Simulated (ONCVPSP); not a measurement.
## Pseudopotential generation for Am: ONCV, LDA (Perdew-Wang 92), non-relativistic.

* Element: americium
* Generator: ONCVPSP 4.0.1
* Type: optimised norm-conserving Vanderbilt (ONCV)
* Functional: LDA (Perdew-Wang 92)
* Relativity: non-relativistic
* Frozen core: [Xe] 4f14 5d10
* Valence charge: 17
* Reference configuration: 5f7 6s2 6p6 7s1.5 7p0.5
* Partial waves: 6s+7s: rc 2.95 bohr, ncon 4, nbas 6, qcut 3.5 1/bohr, 2 projectors; 6p+7p: rc 3.20 bohr, ncon 3, nbas 6, qcut 3.8 1/bohr, 3 projectors, debl 2 Ha; d scattering state at 0.2 Ha: rc 3.30 bohr, ncon 4, nbas 7, qcut 3.3 1/bohr, 2 projectors, debl 2.5 Ha; 5f: rc 1.75 bohr, ncon 3, nbas 8, qcut 11.1 1/bohr, 2 projectors, debl 2 Ha
* Local potential: polynomial inside 1.75 bohr (lpopt 4, dvloc0 3 Ha)
* Core correction: none

All-electron outer shells of the reference configuration (LDA (PZ), non-relativistic, ld1.x):

```tsv
shell	level (eV)	outermost node (bohr)	outermost maximum (bohr)
5d	-116.39	0.41	0.75
6s	-36.48	0.84	1.47
6p	-22.05	0.88	1.62
5f	-9.92	0.40	0.91
7s	-3.65	1.95	3.99
7p	-1.63	2.26	5.19
```

Q: Does the generator finish with these settings?

A: No. ONCVPSP 4.0.1 stopped with "test_data: must have ncon+3 <= nbas <= ncon+5, l= 0": the input breaks a rule of the program on the basis size: nbas must lie between ncon + 3 and ncon + 5.

The ONCVPSP run behind this lasted 0.01 s of wall time on one thread (processor not recorded).
